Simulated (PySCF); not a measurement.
Compounds:
1. `Fc1oc2ccccc2p1`, C₇H₄FOP
2. `C=C(CO)C(F)(F)CF`, C₅H₇F₃O
3. SMILES CC(C)(Cl)CC(=O)O, C₅H₉ClO₂
4. `C=CCCOC(F)(F)F`, C₅H₇F₃O
5. `C1(PC)=CC=C(C)C=C1`, C₈H₁₁P
6. SMILES Cc1ccccc1, C₇H₈
7. SMILES C=C(C)C1=CC1=C, C₇H₈
8. spiro[2.4]hepta-4,6-diene (SMILES C1=CC2(C=C1)CC2)

[PySCF 2.14: PBE0/pcSseg-1 with gauge-including orbitals; GFN2-xTB geometry; averaged over atoms made equivalent by symmetry, fast rotation or ring inversion; no relativistic terms; a single conformation; in vacuum]

Chemical shifts δ = σref − σ; $^{1}$H (σ = 31.72 ppm) and $^{13}$C (σ = 186.93 ppm) vs TMS, all at this level. Acid and N–H amide carbonyl carbons lie up to 10 ppm further downfield in solution (hydrogen bonding). Shifts are as computed. Against solution values, carbons near 30 ppm lie about +3 ppm off and those near 130 ppm about +5 ppm; carbons on Cl a further +6 ppm. Of 1211 compounds with measured shifts, 218 miss one by over three times the rms of a fit or turn the order of signals round; such compounds aren't used in these exercises. Carbons bonded to Cl come out too deshielded. OH and NH positions are gas-phase values without hydrogen bonding to other molecules.

Task: Which show a $^{13}$C signal above 185 ppm?

Result: 1 (213.3: aromatic carbon bearing fluorine).

Task: Which show a $^{13}$C signal between 60 and 100 ppm?

Result: 2 (89.2, 67.8: sp3 CH2 bonded to F, allylic sp3 CH2 bonded to O); 3 (70.7: fully substituted sp3 carbon bonded to Cl); 4 (72.8: sp3 CH2 bonded to O); 7 (66.0: terminal =CH2 carbon).

Task: Which give exactly 6 $^{13}$C signals?

Result: 5 (δ 143.9, 142.6, 138.0, 134.4, 24.0, 14.0).

Run times: 8 timed runs behind this (PBE0/pcSseg-1 NMR shielding; inputs of 14 to 20 atoms) took 14 to 44 s of wall time each (median 31 s), on one thread of various Arm Neoverse processors (where recorded). Some hosts were shared with other jobs, which can slow a run.
